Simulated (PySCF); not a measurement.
Values are calculated unless marked as measured or tabulated.
## CH7Ge2O

CH7Ge2O is a small molecule (built as: C site whose three back bonds go to GeH3, OGeH3, H), neutral, doublet. The structure, one conformer, was relaxed in the gas phase by PBE0-D3(BJ)/def2-SVP. No frequency run checks that it is a minimum.

SMILES: [GeH3][CH][O][GeH3]

Coordinates in Å:
```
C1      0.525   -1.144    0.464
Ge2     1.726    0.313    0.068
O3     -0.793   -1.205    0.196
Ge4    -1.833    0.214   -0.203
H5      0.923   -2.100    0.826
H6      2.014    0.493   -1.443
H7      1.143    1.655    0.568
H8      3.049    0.017    0.795
H9     -1.951    1.098    1.048
H10    -3.163   -0.431   -0.597
H11    -1.176    0.974   -1.368
```

EPR values by unrestricted B3LYP, IGLO-III on C O, def2-TZVP-core on Ge, pcH-1 on H (-core: s and p functions uncontracted, three tight s functions added).

(1) Predict g and the largest hyperfine couplings. Where does the spin sit?

(2) How do the isotropic couplings move with BHandHLYP?

Results:

(1) g = 2.0005, 2.0018, 2.0032. The spin sits on C1 (90 %, bonded to 1 Ge + 1 O + 1 H) by Mulliken populations.
| atom | isotope | isotropic (MHz) | dipolar, principal values (MHz) |
| --- | --- | --- | --- |
| C1 | 13C | 82.5 | -69.4, -67.1, 136.5 |
| H6 | 1H | 87.2 | -2.4, -2.1, 4.4 |
| H5 | 1H | -54.6 | -32.6, -0.6, 33.2 |
| O3 | 17O | -18.9 | -60.9, 29.7, 31.2 |
| H7 | 1H | 33.6 | -2.8, -2.1, 4.9 |
| Ge2 | 73Ge | 19.6 | -1.2, -0.7, 1.9 |

(2) C1 82.5 to 114.2 MHz, H6 87.2 to 83.0 MHz, H5 -54.6 to -67.3 MHz, O3 -18.9 to -29.5 MHz.

Hyperfine couplings lack scalar relativity, which matters from Cu on.

The 2 runs behind this took 8.4 min in all, one thread each of Arm Neoverse V2 on a shared host, launched as `OMP_NUM_THREADS=1 python cluster_run.py task.json out`.
